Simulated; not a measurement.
Results of a calculation; reference values are marked as such.
Polarisability of the seaborgium ion Sg+, [Rn] 5f14 6d3 7s2, at imaginary frequency. Level of theory: scalar-relativistic Kohn-Sham, LDA (Slater exchange, Perdew-Wang correlation), spin-polarised, spherical densities, finite nucleus; open shells are filled with parallel spins first (spin-orbit coupling, left out, can overturn this in heavy ions); Fermi nuclear charge, rms radius 5.97 fm (estimated from 0.836 A^(1/3) + 0.57 fm) (a radial shooting solver on a logarithmic mesh with Libxc functionals). Response by self-consistent Sternheimer equations with the Hartree and adiabatic LDA kernel, the relativistic mass of each level held fixed and spin-orbit coupling left out.

| w (hartree) | alpha1(iw) (bohr^3) |
|---|---|
| 0.00266 | 34.99 |
| 0.0143 | 34.93 |
| 0.0360 | 34.59 |
| 0.0697 | 33.55 |
| 0.118 | 31.24 |
| 0.186 | 27.29 |
| 0.280 | 22.02 |
| 0.413 | 16.41 |
| 0.605 | 11.44 |
| 0.892 | 7.564 |
| 1.35 | 4.738 |
| 2.12 | 2.754 |
| 3.59 | 1.408 |
| 6.94 | 0.5594 |
| 17.5 | 0.1276 |

Static values: alpha1 = 34.99 bohr^3 (5.185 angstrom^3; uncoupled 66.77). C6 = 377.8, triple-dipole C9 = 9062 atomic units. One-pole (London) frequency 4 C6 / (3 alpha1^2) = 0.411 hartree, against 0.468 for minus the highest occupied eigenvalue.

Cost: the run behind this took 2.7 s of wall time on one thread (processor not recorded).
